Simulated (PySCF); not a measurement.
ClNa, charge +1, doublet, at a GFN2-xTB geometry (such geometries of metal compounds can be far from the true shape) (a state made from the parent by changing its charge; the spin is typed, not shown lowest).

Here is a job for PySCF.
```python
from pyscf import gto, scf, dft

mol = gto.M(
    atom='''
Na   -0.000000   -0.000000   -1.715200
Cl    0.000000    0.000000    1.109835
''',
    basis='cc-pvdz',
    charge=1,
    spin=1,
    verbose=4,
)

mf = dft.UKS(mol)
mf.xc = 'wb97m_v'
mf.kernel()
```

Q: What does this run give for the Mulliken (on the basis functions themselves) charges in atom order, nuclear repulsion energy, number of basis functions, HOMO energy, total energy, <S^2>?

A: 
The Mulliken (on the basis functions themselves) charges in atom order is Na1 0.85, Cl2 0.15 and the nuclear repulsion energy is 35.0283 Eh. The number of basis functions is 36 and the HOMO energy comes out as -16.96 eV. The total energy comes out as -622.1999 Eh and the <S^2> comes out as 0.752.

These values belong to the state on which the SCF converged, which isn't shown to be the lowest.
